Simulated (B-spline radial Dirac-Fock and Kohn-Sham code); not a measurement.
## The L2-M23M23 Auger spectrum of At⁵⁺

System: astatine as At⁵⁺ in the configuration 1s2 2s2 2p6 3s2 3p6 3d10 4s2 4p6 4d10 4f14 5s2 5p6 5d10 6s2.

The run's input, task.json:

```json
{"items": [{
  "Z": 85,
  "q": 5,
  "cfg": [[1, 0, 2], [2, 0, 2], [2, 1, 6], [3, 0, 2], [3, 1, 6], [3, 2, 10], [4, 0, 2], [4, 1, 6], [4, 2, 10], [4, 3, 14], [5, 0, 2], [5, 1, 6], [5, 2, 10], [6, 0, 2]],
  "A": 210,
  "rrms": 5.5391,
  "do": ["binding", "quiet", "double"]
}]}
```

Launch: `python xray_run.py task.json out`

These are calculated numbers from a radial B-spline solver; the model is multi-electron Dirac-Fock with separately optimised hole states, Breit and Lamb-shift corrections added in first order. The two-hole levels come from diagonalising the Coulomb interaction among the jj configurations; intensities are independent-particle Coulomb rates. Kinetic energies are from the vacuum level. Correlation and solid-state effects are left out.

| kinetic energy (eV) | J | leading jj holes (weight) | leading LS term (weight) |
| --- | --- | --- | --- |
| 8614.7 | 0 | M2M2 (1.00) | ³P0 (0.65) |
| 9209.2 | 2 | M2M3 (1.00) | ¹D2 (0.68) |
| 9220.6 | 1 | M2M3 (1.00) | ³P1 (1.00) |
| 9782.1 | 0 | M3M3 (1.00) | ¹S0 (0.65) |
| 9804.4 | 2 | M3M3 (1.00) | ³P2 (0.68) |

The intensity is shared as follows: 9209.2 eV 49.2 %, 8614.7 eV 26.9 %, 9220.6 eV 22.7 %, 9782.1 eV 0.7 %, 9804.4 eV 0.5 %.

The strongest line, by its leading LS label ¹D2, lies at 9209.2 eV. The mean weight of the leading component is 1.00 in jj and 0.73 in LS coupling, so jj labels describe these levels better.
